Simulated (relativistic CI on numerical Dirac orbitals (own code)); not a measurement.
Db3+ (6d2) in a crystal field

Calculated by Dirac-Coulomb-Breit CI, KLI orbitals optimised for each configuration, model QED (radiative potential, 1s self-energy scaled to tabulated hydrogen-like ionisation energies), valence Slater integrals scaled by 0.7, one configuration in a parametric crystal field (own radial code).

Field parameters in Wybourne normalisation: D3d B²₀ = −7Dσ, B⁴₀ = −14Dq − 21Dτ, B⁴₃ = −14√(10/7) Dq; D4h B²₀ = −7Ds, B⁴₀ = 21(Dq − Dt), B⁴₄ = 21√(5/14) Dq; Td as Oh with Dq negative (B⁴₀ = 21Dq, B⁴₄ = √(5/14) B⁴₀). The field is a parameter set, without covalency.

S and J are read from ⟨S²⟩ = S(S + 1) and ⟨J²⟩ = J(J + 1) of each level; they are not fictitious spins.

D4h, 10Dq = 42400, Ds = 1650, Dt = 460 cm⁻¹, the lowest 16 levels:

```csv
E (cm⁻¹),Degeneracy,Irrep,S,J
0.0,1,A1,0.95,2.58
577,2,E,0.96,2.65
1514,1,B1,0.90,2.62
1861,1,B2,0.90,2.63
6301,2,E,0.99,3.21
7035,1,A1,0.91,3.27
7352,1,A2,1.00,3.26
10051,1,B2,0.25,3.24
10420,1,B1,0.25,3.10
12433,2,E,0.16,3.24
12946,1,A1,0.17,3.17
22740,1,A1,0.23,2.89
39351,1,B1,1.00,2.94
39561,2,E,0.99,2.73
39989,1,A2,1.00,2.30
40279,1,A1,0.97,2.58
```

Td, 10Dq = -5600 cm⁻¹, the lowest 10 levels:

```json
{"E (cm⁻¹)": "0.0", "Degeneracy": "3", "Irrep": "T2", "S": "0.95", "J": "2.23"}
{"E (cm⁻¹)": "2207", "Degeneracy": "2", "Irrep": "E", "S": "0.81", "J": "2.13"}
{"E (cm⁻¹)": "8938", "Degeneracy": "1", "Irrep": "A2", "S": "1.00", "J": "3.00"}
{"E (cm⁻¹)": "9448", "Degeneracy": "3", "Irrep": "T2", "S": "0.98", "J": "3.12"}
{"E (cm⁻¹)": "9911", "Degeneracy": "3", "Irrep": "T1", "S": "1.00", "J": "3.05"}
{"E (cm⁻¹)": "10549", "Degeneracy": "1", "Irrep": "A1", "S": "0.81", "J": "1.69"}
{"E (cm⁻¹)": "13867", "Degeneracy": "2", "Irrep": "E", "S": "0.52", "J": "2.64"}
{"E (cm⁻¹)": "14552", "Degeneracy": "3", "Irrep": "T2", "S": "0.93", "J": "3.67"}
{"E (cm⁻¹)": "15069", "Degeneracy": "3", "Irrep": "T1", "S": "0.86", "J": "3.09"}
{"E (cm⁻¹)": "15115", "Degeneracy": "3", "Irrep": "T2", "S": "0.60", "J": "2.24"}
```

D3d, 10Dq = 32650, Dσ = 360, Dτ = -30 cm⁻¹, the lowest 16 levels:

```
E (cm⁻¹)  Degeneracy  Irrep     S     J
     0.0           2      E  0.94  2.54
     315           2      E  0.94  2.59
     428           1     A1  0.93  2.59
    5437           1     A2  1.00  3.21
    5901           2      E  1.00  3.25
    6151           1     A1  0.91  3.27
   10263           1     A1  0.21  3.26
   10742           2      E  0.20  3.20
   11446           2      E  0.18  3.15
   21254           1     A1  0.28  2.94
   33648           1     A2  1.00  3.00
   34483           1     A1  0.98  2.95
   34496           2      E  0.98  2.90
   35512           2      E  0.97  3.25
   36082           1     A2  0.97  3.30
   36179           2      E  0.98  3.30
```

D3d, 10Dq = 19650, Dσ = -490, Dτ = 400 cm⁻¹, the lowest 16 levels:

```tsv
E (cm⁻¹)	Degeneracy	Irrep	S	J
0.0	2	E	0.95	2.46
767	2	E	0.92	2.53
1476	1	A1	0.90	2.52
6343	1	A2	1.00	3.31
6904	2	E	0.99	3.14
7127	1	A1	0.90	3.18
10577	1	A1	0.34	3.16
11378	2	E	0.28	3.13
12320	2	E	0.21	3.20
21351	1	A1	0.44	3.02
23591	1	A2	1.00	3.00
24604	1	A1	0.95	2.86
24748	2	E	0.95	2.87
25730	2	E	0.96	3.20
26144	1	A2	0.96	3.38
26351	2	E	0.97	3.43
```

Td, 10Dq = -12750 cm⁻¹, the lowest 10 levels:

| E (cm⁻¹) | Degeneracy | Irrep | S | J |
| --- | --- | --- | --- | --- |
| 0.0 | 3 | T2 | 0.98 | 2.63 |
| 5093 | 2 | E | 0.54 | 2.51 |
| 12287 | 1 | A1 | 0.52 | 2.67 |
| 13763 | 1 | A2 | 1.00 | 3.00 |
| 14271 | 3 | T2 | 0.98 | 3.19 |
| 15129 | 3 | T1 | 0.99 | 3.10 |
| 16596 | 2 | E | 0.71 | 2.64 |
| 20007 | 3 | T2 | 0.81 | 2.46 |
| 20030 | 3 | T1 | 0.89 | 2.67 |
| 21613 | 2 | E | 0.93 | 3.39 |

The free-ion ground term has S = 1. Every field shown keeps that spin.

Levels of this model without a field, named by their leading LS term (the scale mimics covalency, so terms lie below those of the real free ion): ³F2 0, ³F3 7756, ³P0 9780, ³F4 12967, ³P2 13214, ³P1 14707, ¹G4 21251, ³P2 23239 cm⁻¹.
